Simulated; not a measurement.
A geometry relaxed with CAM-B3LYP-D3(BJ)/def2-TZVP, charge 0, multiplicity 1:

```xyz
4

In     0.0000     0.0000     0.0000
H     -1.4181    -0.9699    -0.0414
H     -0.1311     1.7135     0.0133
H      1.5491    -0.7436     0.0281
```

Task: Write the SMILES and the bond lengths and angles.

Result: `[InH3]`
Bonds (Å): In1–H2 1.719, In1–H3 1.719, In1–H4 1.719. Angles (°): H2–In1–H3 120.0, H2–In1–H4 120.0, H3–In1–H4 120.0.
